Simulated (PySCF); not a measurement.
Np: excitation energy

Np [Rn] 5f4 6d1 7s2 (high-spin determinant) → Np [Rn] 5f5 6d1 7s1 (high-spin determinant), as a difference of total energies. Calculation: PySCF 2.14, in cc-pVDZ-X2C; the spin-free X2C one-electron Hamiltonian (Gaussian nucleus). Correlated levels: valence: [Xe] 4f14 5d10 frozen. The calculations carry no spin-orbit coupling.

```
           method  excitation energy (eV)
              UHF                   2.050
    MP2 (valence)                   1.520
SCS-MP2 (valence)                   2.182
   CCSD (valence)                   1.866
CCSD(T) (valence)                   1.923
```

Problem. How much does correlation contribute at CCSD(T) (valence)?

Solution. 1.923 − (2.050) = -0.127 eV, measured against UHF.

A first-order spin-orbit estimate (lowest level to lowest level, LS coupling) adds 0.278 eV.

The coupled-cluster amplitudes are large for the upper state (T1 above 0.03 or a double amplitude above 0.15), so a single reference is strained.

One determinant can mix LS terms or lose the atom's symmetry, so its energy needn't be that of a pure term.
